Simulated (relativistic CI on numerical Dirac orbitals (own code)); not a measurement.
## Inner-shell lines of Cd33+

Method of calculation: Dirac-Coulomb-Breit CI, separate exchange-only KLI orbitals for each configuration, QED by a radiative potential, valence Slater integrals scaled by 0.85 (own radial code, finite nucleus).

CI space (outside the closed core 1s2 2p6): 2s2 3s2 3p3, 2s 3s2 3p4, 2s 3s2 3p3 4p, 2s 3s 3p4 4p, 2s2 3s 3p4, 2s 3s 3p5. Levels of other configurations are missing.

The table holds the strongest lines. The upper levels have an inner-shell vacancy. Auger decay, open to those above the ionisation limit, is not computed, and radiative decays to configurations outside the model are missing too. Absolute energies can be off by a few tenths of a per cent, and at this charge the scaling can make term splittings too narrow, so close lines can change order. LS names give the leading component, which can be well under half, for lower levels too. Brackets number the levels in order of energy.

```csv
E (eV),Upper,Lower,A (s⁻¹),gA (s⁻¹)
3659.8,2s 3s2 3p4 4P_5/2 [14],2s2 3s2 3p3 2D°_5/2 [3],2.39e+13,1.43e+14
3660.1,2s 3s2 3p4 2P_1/2 [18],2s2 3s2 3p3 2P°_3/2 [5],4.87e+13,9.73e+13
3662.8,2s 3s2 3p4 2D_5/2 [19],2s2 3s2 3p3 2P°_3/2 [5],4.26e+13,2.56e+14
3663.4,2s 3s2 3p4 2S_1/2 [16],2s2 3s2 3p3 2P°_1/2 [4],6.13e+13,1.23e+14
3664.0,2s 3s2 3p4 2P_3/2 [15],2s2 3s2 3p3 2D°_5/2 [3],5.75e+13,2.30e+14
3664.8,2s 3s2 3p4 2D_3/2 [20],2s2 3s2 3p3 2P°_3/2 [5],2.62e+13,1.05e+14
3666.2,2s 3s2 3p4 4P_5/2 [14],2s2 3s2 3p3 4S°_3/2 [2],3.13e+13,1.88e+14
3700.5,2s 3s2 3p4 2P_1/2 [18],2s2 3s2 3p3 2P°_1/2 [4],4.51e+13,9.03e+13
3705.1,2s 3s2 3p4 2D_3/2 [20],2s2 3s2 3p3 2P°_1/2 [4],3.79e+13,1.52e+14
3705.6,2s 3s2 3p4 4P_5/2 [14],2s2 3s2 3p3 2P°_3/2 [1],2.58e+13,1.55e+14
3709.8,2s 3s2 3p4 2P_3/2 [15],2s2 3s2 3p3 2P°_3/2 [1],1.06e+14,4.25e+14
3709.8,2s 3s 3p5 2P°_1/2 [24],2s2 3s 3p4 4P_3/2 [8],1.13e+14,2.26e+14
3710.8,2s 3s 3p5 4P°_5/2 [22],2s2 3s 3p4 4P_5/2 [6],6.79e+13,4.07e+14
3711.4,2s 3s2 3p4 2D_5/2 [19],2s2 3s2 3p3 2D°_5/2 [3],6.21e+13,3.73e+14
3711.6,2s 3s2 3p4 4P_3/2 [17],2s2 3s2 3p3 4S°_3/2 [2],5.47e+13,2.19e+14
3713.2,2s 3s2 3p4 2S_1/2 [21],2s2 3s2 3p3 2P°_3/2 [5],1.23e+14,2.46e+14
3713.3,2s 3s2 3p4 2D_3/2 [20],2s2 3s2 3p3 2D°_5/2 [3],7.83e+13,3.13e+14
3713.6,2s 3s 3p5 4P°_1/2 [26],2s2 3s 3p4 4P_3/2 [9],1.11e+14,2.23e+14
3715.1,2s 3s2 3p4 2P_1/2 [18],2s2 3s2 3p3 4S°_3/2 [2],8.93e+13,1.79e+14
3716.6,2s 3s 3p5 2P°_3/2 [27],2s2 3s 3p4 2D_5/2 [10],7.97e+13,3.19e+14
3717.4,2s 3s2 3p4 2S_1/2 [16],2s2 3s2 3p3 2P°_3/2 [1],5.86e+13,1.17e+14
3719.0,2s 3s 3p5 4P°_3/2 [23],2s2 3s 3p4 4P_5/2 [6],6.99e+13,2.79e+14
4664.3,2s 3s 3p4 4p 4D°_7/2 [81],2s2 3s 3p4 4P_5/2 [6],1.19e+13,9.48e+13
4674.8,2s 3s2 3p3 4p 2F_7/2 [44],2s2 3s2 3p3 2D°_5/2 [3],1.42e+13,1.14e+14
4681.0,2s 3s2 3p3 4p 2D_5/2 [71],2s2 3s2 3p3 2P°_3/2 [5],1.59e+13,9.57e+13
4681.0,2s 3s 3p4 4p 4D°_7/2 [86],2s2 3s 3p4 4P_5/2 [6],1.17e+13,9.38e+13
4687.2,2s 3s 3p4 4p 4D°_5/2 [90],2s2 3s 3p4 4P_5/2 [6],3.03e+13,1.82e+14
4691.3,2s 3s 3p4 4p 4D°_7/2 [93],2s2 3s 3p4 4P_5/2 [6],1.82e+13,1.46e+14
4693.9,2s 3s2 3p3 4p 2D_5/2 [36],2s2 3s2 3p3 2P°_3/2 [1],3.25e+13,1.95e+14
4695.1,2s 3s2 3p3 4p 2D_5/2 [60],2s2 3s2 3p3 2D°_5/2 [3],2.47e+13,1.48e+14
4695.4,2s 3s2 3p3 4p 4P_3/2 [53],2s2 3s2 3p3 4S°_3/2 [2],2.57e+13,1.03e+14
4695.9,2s 3s2 3p3 4p 2F_7/2 [61],2s2 3s2 3p3 2D°_5/2 [3],2.33e+13,1.86e+14
4696.0,2s 3s2 3p3 4p 4P_5/2 [54],2s2 3s2 3p3 4S°_3/2 [2],2.10e+13,1.26e+14
4696.2,2s 3s2 3p3 4p 2D_5/2 [77],2s2 3s2 3p3 2P°_3/2 [5],2.90e+13,1.74e+14
4696.8,2s 3s2 3p3 4p 2D_3/2 [69],2s2 3s2 3p3 2P°_1/2 [4],2.31e+13,9.26e+13
```

The calculation behind this needed 0.39 s on one thread (processor not recorded).
